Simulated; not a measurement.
Values are calculated unless marked as measured or tabulated.
Fractional charge and spin in the 6p shell of californium: the spin-up occupation runs from 2 to 3 and the spin-down occupation from 2 to 3; the fullest corner is Cf, [Hg] 5f(up 5, down 5) 7s2 6p(up 3, down 3). Code: a radial shooting solver on a logarithmic mesh with Libxc functionals. Model: scalar-relativistic Kohn-Sham, LDA (Slater exchange, Perdew-Wang correlation), spin-polarised, spherical densities, finite nucleus; Fermi nuclear charge, rms radius of each element as measured or else 0.836 A^(1/3) + 0.57 fm. Energy (eV) above the fullest corner. The planes named below are the two flat planes that join the four corners, with an edge along up + down = one added electron.

| down \ up | 2 | 2.25 | 2.5 | 2.75 | 3 |
|---|---|---|---|---|---|
| 2 | 69.585 | 58.433 | 47.990 | 38.245 | 29.184 |
| 2.25 | 58.433 | 48.029 | 38.323 | 29.298 | 20.941 |
| 2.5 | 47.990 | 38.323 | 29.337 | 21.016 | 13.343 |
| 2.75 | 38.245 | 29.298 | 21.016 | 13.380 | 6.371 |
| 3 | 29.184 | 20.941 | 13.343 | 6.371 | 0.000 |

Corners above the fullest one (they belong to Cf+ and the next ion): (up 3, down 2) 29.184 eV, (up 2, down 3) 29.184 eV, (up 2, down 2) 69.585 eV. With half an added electron in each spin the energy lies 0.152 eV from the planes, and with half an added electron in spin up alone -1.395 eV. The planes are only a guide here: the flat-plane condition holds for ground states with one frontier orbital, while this shell lies below other occupied shells, so the corners above the fullest one are inner-hole states and not the ground states of those ions.

Run times: 15 timed runs behind this needed 0.44 to 5.5 s of wall time each (median 0.45 s), on one thread (processor not recorded).
